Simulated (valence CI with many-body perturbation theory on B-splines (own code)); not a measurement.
Values are calculated unless marked as measured or tabulated.
**Energy levels of Bk74+**

Method: relativistic CI+MBPT: five valence electrons over a frozen Dirac-Fock core [Ar], a basis of 7 s, 7 p, 8 d, 6 f, 4 g, 1 h functions for each j, with the one-electron correlation potential Σ1 (screened to all orders), the two-electron term Σ2, the three-electron term Σ3, Breit, model QED; selected single and double excitations, second order for the rest, scaled by the run's own slope (own B-spline code, finite nucleus).

The last digits are not significant, and no measured levels were compared; by estimate large intervals hold to a few tenths of a per cent, small ones and those within an open d or f shell to about a per cent. The list stops below the first excitations out of the core. Only levels of the ground parity were solved; by the run's estimate the other parity begins above the list, which can be wrong where configurations are misplaced.

Levels 1 to 10 of 10, with energies above the lowest level, (3d3/2^4 3d5/2) J=5/2. "Leading %" is the weight of the configuration and term that name the level; weights of strongly mixed levels are sums over their largest components and can fall short, so below about 35 % the name and the second component can differ from the true leading terms, or belong to a minority configuration. In the jj column 3d3/2^4 stands for four electrons in 3d with j = 3/2.

| No. | Configuration | Term | J | E (cm⁻¹) | Leading % | g | Second component | Leading jj |
| --- | --- | --- | --- | --- | --- | --- | --- | --- |
| 1 | 3d5 | 2D | 5/2 | 0 | 29 | 1.207 | 22 % 3d5 4P | 3d3/2^4 3d5/2 (100 %) |
| 2 | 3d5 | 6S | 5/2 | 1916600 | 28 | 1.298 | 25 % 3d5 4P | 3d3/2^3 3d5/2^2 (99 %) |
| 3 | 3d5 | 2H | 11/2 | 2031600 | 48 | 1.076 | 27 % 3d5 4G | 3d3/2^3 3d5/2^2 (100 %) |
| 4 | 3d5 | 4G | 7/2 | 2033000 | 29 | 1.152 | 27 % 3d5 2F | 3d3/2^3 3d5/2^2 (100 %) |
| 5 | 3d5 | 4D | 3/2 | 2067200 | 36 | 1.090 | 25 % 3d5 4P | 3d3/2^3 3d5/2^2 (100 %) |
| 6 | 3d5 | 2G | 9/2 | 2111300 | 38 | 1.114 | 23 % 3d5 4F | 3d3/2^3 3d5/2^2 (100 %) |
| 7 | 3d5 | 2D | 5/2 | 2166500 | 42 | 1.109 | 22 % 3d5 2F | 3d3/2^3 3d5/2^2 (99 %) |
| 8 | 3d5 | 2F | 7/2 | 2210800 | 39 | 1.047 | 38 % 3d5 2G | 3d3/2^3 3d5/2^2 (100 %) |
| 9 | 3d5 | 2S | 1/2 | 2238400 | 38 | 1.677 | 31 % 3d5 4P | 3d3/2^3 3d5/2^2 (99 %) |
| 10 | 3d5 | 2D | 3/2 | 2447900 | 68 | 0.804 | 14 % 3d5 4F | 3d3/2^3 3d5/2^2 (99 %) |

The ionisation energy to 3d4 3P_0 of the next ion comes out as 9421.6 eV (NIST: 9420 ± 90 eV (theoretical)). All 10 levels together are meant to be complete up to 2919600 cm⁻¹.

Cost: the run behind this took 29 s of wall time on one thread of Arm Neoverse V2. The host was shared with other jobs, which can slow a run.
